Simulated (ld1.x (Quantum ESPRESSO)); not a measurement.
promethium (Pm): ultrasoft pseudisation with LDA (PZ), scalar-relativistic reference atom.

The input file (ld1.x (Quantum ESPRESSO) 7.5):

```
&input
   title='Pm', zed=61., rel=1, dft='PZ', iswitch=3,
   config='[Xe] 4f4.5 5d0.5 6s2 6p0',
   nld=4, rlderiv=3.25, eminld=-5.0, emaxld=5.0, deld=0.02
 /
 &inputp
   pseudotype=3, tm=.true., lloc=-1, rcloc=2.75,
   nlcc=.true., rcore=0.70,
   which_augfun='PSQ', rmatch_augfun=0.65,
   file_pseudopw='Pm.UPF', file_wfcaegen='ae.wfc', file_wfcncgen='nc.wfc', file_beta='beta', file_chi='chi', file_wfcusgen='us.wfc'
 /
8
5S  1  0   2.00   0.00  2.05  2.25  0.0
6S  2  0   2.00   0.00  2.05  2.25  0.0
5P  2  1   6.00   0.00  2.50  3.00  0.0
6P  3  1   0.00   0.00  2.50  3.00  0.0
5D  3  2   0.50   0.00  2.30  2.65  0.0
5D  3  2   0.00   1.35  2.30  2.65  0.0
4F  4  3   4.50   0.00  0.95  1.20  0.0
4F  4  3   0.00   3.40  0.95  1.20  0.0
 &test
   configts(1)='4f4.5 5s2 5p6 5d0.5 6s2 6p0'
 /
```

Command:

```bash
ld1.x < Pm.in > Pm.out
```

The program printed (shortened: banner, matrices, multipoles, cross overlaps and the repeated all-electron block are left out):

```
[... start of the log left out ...]
     s(4D/4D) =  1.000000  <r> =   0.6871  <r2> =    0.5479  r(max) =   0.6000
     s(4F/4F) =  1.000000  <r> =   1.0044  <r2> =    1.3698  r(max) =   0.6307
     s(5D/5D) =  1.000000  <r> =   3.0461  <r2> =   11.4356  r(max) =   2.1471
     s(6S/6S) =  1.000000  <r> =   4.2070  <r2> =   20.0928  r(max) =   3.5845
     s(6P/6P) =  1.000000  <r> =   5.8159  <r2> =   38.8009  r(max) =   4.8386

     ------------------------ End of All-electron run ------------------------

     --------------------- Generating US pseudopotential ---------------------

      Generating local potential from pseudized AE potential:
      Matching radius rcloc =   2.7500

      Local pseudo, rcloc= 2.757 Estimated cut-off energy=     3.26 Ry

      Computing core charge for nlcc:

       r > 0.71 : true rho core
       r < 0.71 : rho core = a sin(br)/r    a=  65.54  b=   3.47

      Integrated core pseudo-charge :  20.59
      Wfc-us  5S rcutus= 2.257  Estimated cut-off energy=    10.79 Ry
      Wfc-us  6S rcutus= 2.257  Estimated cut-off energy=    21.64 Ry
      Wfc-us  5P rcutus= 2.972  Estimated cut-off energy=     9.87 Ry
      Wfc-us  6P rcutus= 2.972  Estimated cut-off energy=    18.50 Ry
      Wfc-us  5D rcutus= 2.622  Estimated cut-off energy=    16.41 Ry
      Wfc-us  5D rcutus= 2.622  Estimated cut-off energy=    25.73 Ry
      Wfc-us  4F rcutus= 1.208  Estimated cut-off energy=   107.68 Ry
      Wfc-us  4F rcutus= 1.208  Estimated cut-off energy=   176.05 Ry

 %%%%%%%%%%%%%%%%%%%%%%%%%%%%%%%%%%%%%%%%%%%%%%%%%%%%%%%%%%%%%%%%%%%%%%%%%%%%%%
     Error in routine find_q (1):
     too many iterations
 %%%%%%%%%%%%%%%%%%%%%%%%%%%%%%%%%%%%%%%%%%%%%%%%%%%%%%%%%%%%%%%%%%%%%%%%%%%%%%

     stopping ...
```

The run stopped because no Bessel wave vectors were found that match the logarithmic derivative at the chosen radius.

The run took about 0.19 s on one core of a shared server CPU.
